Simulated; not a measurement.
Effect of the nuclear size on neutral flerovium, [Rn] 5f14 6d10 7s2 7p2. Method: Dirac Kohn-Sham, LDA (Slater exchange, Perdew-Wang correlation), spin-unpolarised, spherical densities, finite nucleus; open shells fill j = l - 1/2 first; Fermi nuclear charge, rms radius 6.1 fm; computed with a radial shooting solver on a logarithmic mesh with Libxc functionals. The rms radius is varied about that value; shifts are against it.

rms radius (fm),total energy shift (eV),density at nucleus (e/bohr^3),1s1/2 shift (meV),2s1/2 shift (meV),5p1/2 shift (meV),6s1/2 shift (meV),6p1/2 shift (meV),7s1/2 shift (meV),7p1/2 shift (meV)
5.1087,-1020,4.965e+07,-358000,-78300,-313,-408,-57.4,-47.2,1.20
5.8045,-306,4.385e+07,-108000,-23600,-94.6,-123,-17.4,-14.2,0.360
6.1036,0,4.175e+07,0.000,0.000,0.000,0.000,0.000,0.000,0.000
6.2928,194,4.053e+07,68300,14900,60.0,77.7,11.0,8.97,-0.227
7.544,1480,3.395e+07,522000,114000,461,592,84.7,68.2,-1.71

Slopes of the eigenvalues against <r^2> in GHz/fm^2, as finite differences over the two radii next to the reference (eigenvalue slopes, not the field-shift constants of lines): 1s1/2 7210000, 2s1/2 1570000, 5p1/2 6330, 6s1/2 8210, 6p1/2 1160, 7s1/2 948, 7p1/2 -24.0.

Timing: 5 timed runs behind this needed 0.31 s of wall time each, on one thread (processor not recorded).
